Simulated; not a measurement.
Consider the hydrogenolysis of the Si–N bond: `C[Si](N)(N)N` + H₂ → `C[SiH](N)N` + NH₃.

Computed with an electronic-structure code on PBE0-D4/def2-TZVP structures; ΔE is electronic, products minus reactants. CBS: MP2 limit from def2 TZ/QZ plus the TZ coupled-cluster correction, frozen cores. This one scheme is used for every species. Each species was taken in one conformer, which may not be the lowest.

```tsv
species	CCSD(T)/CBS(def2) energy (Eh)
`C[Si](N)(N)N`	-496.78546
H₂	-1.17544
`C[SiH](N)N`	-441.43339
NH₃	-56.50880
```

(1) Work out ΔE.

Largest T1 diagnostic among the species: 0.009.

Answers

(1) ΔE = (-441.43339) + (-56.50880) − (-496.78546) − (-1.17544) = 0.01871 Eh = +0.51 eV.

Leaving LDA and LC-ωPBE aside and taking each functional with its dispersion term where it has one, the values, not all of them listed here, spread over 0.08 eV, from B2PLYP to r2SCAN-D4. LDA lies +0.12 eV from PBE without D4. In def2-TZVPP, CCSD(T) changes the Hartree–Fock value by +0.16 eV (the triples alone add +0.03 eV) and MP2 changes it by +0.22 eV. The D4 term adds +0.11 eV with B3LYP and +0.06 eV with PBE0; it sums over pairs of atoms, weighted by their polarisabilities, and B3LYP, whose exchange is more repulsive, gets the larger term.

B3LYP here is the variant with VWN-RPA as its local correlation; programs differ in this.

Wall times of runs on species here (2 to 14 atoms): LC-wPBE/def2-TZVPP single point, 0.75 s on 2 threads; PBE0-D4/def2-TZVP vibrational analysis (4 runs), 0.15 s to 2.9 min each on 2 to 4 threads. They ran on various AMD EPYC, Arm Neoverse and Intel Xeon processors (where recorded). Some hosts were shared with other jobs. The program was a development build.
